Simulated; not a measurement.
A nudged elastic band was laid between two geometries of Cl4Sn + H (6 atoms, charge 0, multiplicity 2).

The calculation used an electronic-structure code, UKS B3LYP-D4/def2-SVP.

```yaml
movable_images: 5
climbing_image: yes
spring: 5.0 eV/Å²
optimiser: quadratic models (default)
start_path: through a guess of the saddle point
force_threshold: 0.05 eV/Å
iteration_limit: 60
end_points: relaxed
```

Initial state:

```xyz
6
Properties=species:S:1:pos:R:3
Sn 0.021 0.000 -0.108
Cl 0.090 0.000 2.228
Cl 2.198 0.000 -0.952
Cl -1.103 1.906 -0.853
Cl -1.103 -1.906 -0.853
H -0.100 0.000 5.121
```

Final state:

```xyz
6
Properties=species:S:1:pos:R:3
Sn -0.547 0.000 0.121
Cl -0.267 0.000 3.427
Cl 1.834 0.000 0.586
Cl -0.958 1.957 -1.199
Cl -0.958 -1.957 -1.199
H 0.899 0.000 2.847
```

Q: Which bonds break or form, and what moves?

A: Bonds broken: Sn1–Cl2. Bonds formed: Cl2–H6. Cl4Sn + H becomes Cl3Sn + ClH.

Q: Give the energies along the band, and the barrier.

A: It converged. The highest image is number 2 of 0 to 6, 1.6 kcal/mol above the first end and 34.8 kcal/mol above the last; the last end lies 33.2 kcal/mol below the first. Neighbouring images differ by up to 1.3 eV, so the band resolves the path poorly. A vibrational analysis at the climbing image gives one clearly imaginary mode, 593i cm⁻¹: a first-order saddle point.

| image | path coordinate (Å) | energy (kcal/mol) | Sn1–Cl2 (Å) | Cl2–H6 (Å) |
| --- | --- | --- | --- | --- |
| 0 | 0.00 | 0.0 | 2.34 | 2.90 |
| 1 | 1.61 | 0.1 | 2.34 | 3.35 |
| 2 | 3.22 | 1.6 | 2.40 | 1.98 |
| 3 | 4.08 | -28.0 | 3.22 | 1.30 |
| 4 | 4.94 | -30.3 | 3.44 | 1.29 |
| 5 | 5.79 | -31.4 | 3.38 | 1.29 |
| 6 | 6.65 | -33.2 | 3.32 | 1.30 |

Q: What is the geometry of the highest image?

A: 
```xyz
6
Properties=species:S:1:pos:R:3:forces:R:3
Sn -0.005 0.000 0.031 0.00 0.00 0.00
Cl 0.006 0.000 2.427 0.00 0.00 -0.01
Cl 2.198 0.000 -0.770 0.00 0.00 0.00
Cl -1.111 1.910 -0.756 0.00 0.00 0.00
Cl -1.111 -1.910 -0.756 0.00 0.00 0.00
H 0.025 0.000 4.407 0.00 0.00 0.00
```

Run time: 5.6 min on 4 threads of Arm Neoverse V2, on a shared host, peak memory 0.43 GiB.
